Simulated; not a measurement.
All-electron atom: Es+ in [Rn] 5f10 6d1 7s1 (not the ground configuration). All-electron calculation, scalar-relativistic Kohn-Sham, PBE, spin-unpolarised, spherical densities, finite nucleus; Fermi nuclear charge, rms radius 5.85 fm (estimated from 0.836 A^(1/3) + 0.57 fm). Program: a radial shooting solver on a logarithmic mesh with Libxc functionals.

Radial electron density D(r) = 4 pi r^2 rho(r):

| r (bohr) | D(r) (e/bohr) |
|---|---|
| 0.000815 | 25.57 |
| 0.0009565 | 31.08 |
| 0.001122 | 37.57 |
| 0.001317 | 45.12 |
| 0.001546 | 53.81 |
| 0.001799 | 63.12 |
| 0.002112 | 73.96 |
| 0.002478 | 85.69 |
| 0.002908 | 98.01 |
| 0.003413 | 110.4 |
| 0.003973 | 121.7 |
| 0.004662 | 132.2 |
| 0.005471 | 140.4 |
| 0.00642 | 145.5 |
| 0.007474 | 146.8 |
| 0.008771 | 144.5 |
| 0.01029 | 139.2 |
| 0.01208 | 132.8 |
| 0.01418 | 128.1 |
| 0.0165 | 128.1 |
| 0.01937 | 135.4 |
| 0.02273 | 150.5 |
| 0.02667 | 170.5 |
| 0.0313 | 189.2 |
| 0.03643 | 198.6 |
| 0.04275 | 195.2 |
| 0.05017 | 180.0 |
| 0.05888 | 163.3 |
| 0.0691 | 158.0 |
| 0.08044 | 168.6 |
| 0.09439 | 187.2 |
| 0.1108 | 193.9 |
| 0.13 | 176.3 |
| 0.1525 | 144.8 |
| 0.1776 | 125.3 |
| 0.2084 | 129.1 |
| 0.2446 | 143.0 |
| 0.287 | 139.1 |
| 0.3368 | 109.8 |
| 0.3921 | 76.08 |
| 0.4601 | 55.09 |
| 0.54 | 50.44 |
| 0.6336 | 49.04 |
| 0.7436 | 42.30 |
| 0.8657 | 32.80 |
| 1.016 | 24.15 |
| 1.192 | 18.11 |
| 1.399 | 13.41 |
| 1.629 | 9.376 |
| 1.911 | 5.779 |
| 2.243 | 3.251 |
| 2.632 | 1.786 |
| 3.089 | 1.028 |
| 3.596 | 0.6298 |
| 4.22 | 0.3556 |
| 4.952 | 0.1729 |
| 5.811 | 0.06801 |
| 6.819 | 0.02052 |
| 7.939 | 0.004908 |
| 9.316 | 0.0007705 |

D(r) has 4 maxima, at r = 0.00736, 0.0379, 0.107, 0.259 bohr, and minima at 0.0154, 0.0669, 0.186 bohr, inside which lie 1.82, 10.71, 30.16 electrons.

Cost: the calculation behind this took 0.22 s on one thread (processor not recorded).
